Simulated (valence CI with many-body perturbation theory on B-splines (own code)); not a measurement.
## Fm78+: magnetic and hyperfine properties of the levels

Computed by valence CI with perturbative core correlation (CI+MBPT): four valence electrons over a frozen Dirac-Fock core [Ar], a basis of 9 s, 9 p, 10 d, 8 f, 5 g, 3 h, 1 i functions for each j, with the one-electron correlation potential Σ1 (screened to all orders), the two-electron term Σ2, the three-electron term Σ3, Breit, model QED; selected single and double excitations, second order for the rest (own B-spline code, finite nucleus).

No measured spectrum was set against this ion. As an estimate, large intervals hold to a few tenths of a per cent, small ones and those within an open d or f shell to about a per cent. Only levels of the ground parity were solved; by the run's estimate the other parity begins above the list, which can be wrong where configurations are misplaced.

A/g_I is the dipole constant over the nuclear g factor μ/I (μ in nuclear magnetons, uniformly magnetised nucleus), B/Q the quadrupole constant per barn. Both hold the static response of the core; the bare values leave it out. Large factors of s and p1/2 electrons are usually good to 5 to 10 %; those of open d and f shells near neutrality can be off by tens of per cent, and small factors of p3/2, d and f electrons come from cancelling terms and can be off by a factor of two or in sign, in half-filled shells by more. B is blank for J = 1/2, where it vanishes, and for nearly pure S terms. Energies count from the lowest level. Levels with J = 0 are left out.

Levels are named by their leading jj configuration (3d3/2^4 stands for four electrons in 3d with j = 3/2), which in mixed levels can hold well under half, so a name can repeat and another be missing.

| Level | E (cm⁻¹) | g | A/g_I (MHz) | A/g_I bare | B/Q (MHz/b) | B/Q bare |
| --- | --- | --- | --- | --- | --- | --- |
| (3d3/2^3 3d5/2) J=1 | 2308600 | 1.479 | -37600 | -32900 | 48800 | 48600 |
| (3d3/2^3 3d5/2) J=4 | 2427700 | 1.032 | 191000 | 192000 | 4520 | 3060 |
| (3d3/2^3 3d5/2) J=2 | 2496800 | 1.149 | 131000 | 133000 | 225000 | 225000 |
| (3d3/2^3 3d5/2) J=3 | 2529800 | 1.070 | 173000 | 175000 | 180000 | 180000 |

The calculation behind this took 26 s of wall time on one thread of AMD EPYC 9R45 (Zen 5). The host was shared, so the time is rough.
